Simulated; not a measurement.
Reactions of `BN[CH2][GaH2]`.

Computed with an electronic-structure code on PBE0-D4/def2-TZVP structures; ΔE is electronic, products minus reactants. CCSD(T)/CBS is the MP2 limit (def2-TZVPP, def2-QZVPP) plus CCSD(T) − MP2 in def2-TZVPP, frozen cores. This one scheme is used for every species. For Ga outer-core shells are correlated without core-valence functions, which leaves a few kJ/mol of doubt a bond. Scalar relativity is left out up to krypton. One conformer a species, not always the lowest. Close contacts that the SMILES don't draw, and that count in the energies: Ga···Cl 2.80 Å in `ClC(Cl)[CH2][GaH2]`; Al···N 2.27 Å in `BNC[CH2][AlH2]`; Ga···S 2.62 Å in `S[CH2][GaH2]`.

(1) Order these by ΔE at CCSD(T)/CBS, lowest first. (Best estimate.)
A. `BN[CH2][GaH2]` + `C[SiH2]O` → `C[SiH2][O][GaH2]` + `BNC`
B. `BN[CH2][GaH2]` → `CB[NH][GaH2]`
C. `BN[CH2][GaH2]` + H₂S → `S[CH2][GaH2]` + `BN`
D. `BN[CH2][GaH2]` + `CC(Cl)Cl` → `ClC(Cl)[CH2][GaH2]` + `BNC`
E. `BN[CH2][GaH2]` + `CC(N)=O` → `BNC(C)=O` + `N[CH2][GaH2]`
F. `BN[CH2][GaH2]` + `[CH3][AlH2]` → `BNC[CH2][AlH2]` + `[GaH3]`
G. `BN[CH2][GaH2]` + H₂S → `[SH][GaH2]` + `BNC`
H. `BN[CH2][GaH2]` + `NC(=O)S` → `BNC(=O)S` + `N[CH2][GaH2]`

Largest T1 diagnostic: 0.016, for `BNC(=O)S`.

## Answers

(1) B (-141.4 kJ/mol), G (-127.9 kJ/mol), A (-108.9 kJ/mol), C (-44.9 kJ/mol), D (-18.0 kJ/mol), F (+7.5 kJ/mol), H (+28.8 kJ/mol), E (+37.5 kJ/mol).

Wall times of runs on species here (3 to 14 atoms): PBE0-D4/def2-TZVPP single point (19 runs), 0.25 to 6.5 s each; PBE0-D4/def2-TZVP vibrational analysis (17 runs), 2.9 s to 4.3 min each. They ran on 2 to 4 threads of various Arm Neoverse and Intel Xeon processors (where recorded). Some hosts were shared, so the times are rough. The program was a development build.
